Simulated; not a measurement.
The silver ion Ag+, configuration [Kr] 4d10. All-electron calculation, Dirac Kohn-Sham, PBE, spin-unpolarised, spherical densities, point nucleus. Program: a radial shooting solver on a logarithmic mesh with Libxc functionals.

X-ray form factor f0, the Fourier transform of the density (f0(0) = 46):

| sin(theta)/lambda (1/angstrom) | f0 (electrons) |
|---|---|
| 0.05 | 45.364 |
| 0.1 | 43.604 |
| 0.15 | 41.077 |
| 0.2 | 38.183 |
| 0.25 | 35.243 |
| 0.3 | 32.461 |
| 0.4 | 27.737 |
| 0.5 | 24.201 |
| 0.6 | 21.616 |
| 0.8 | 18.056 |
| 1 | 15.299 |
| 1.25 | 12.223 |
| 1.5 | 9.692 |
| 2 | 6.663 |

The run behind this took 0.17 s on one thread (processor not recorded).
